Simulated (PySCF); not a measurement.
All values below come from B3LYP-D3(BJ)/def2-TZVP // PBE0-D4/def2-TZVP (PySCF). All species are isolated molecules in the gas phase. One relaxed conformer stands for a flexible species; it need not be the lowest. B3LYP has the VWN-RPA correlation part, as in Gaussian. Excitations are Tamm–Dancoff values on a coarser integration grid. The basis has no diffuse functions, so Rydberg states are missing or too high.

Reference species (SMILES): `N/C=[SiH]\N` (neutral, multiplicity 1).

| Item | Result |
|---|---|
| LUMO | -1.15 eV |
| T1 excitation (TDA) | 1.54 eV |

Changed species: `C1N[SiH2]N1`.

**Question.** Give the shifts of the LUMO and T1 excitation (TDA).

**Answer.** the LUMO rises by 0.93 eV, to -0.22 eV; the T1 excitation (TDA) rises by 3.19 eV, to 4.73 eV.
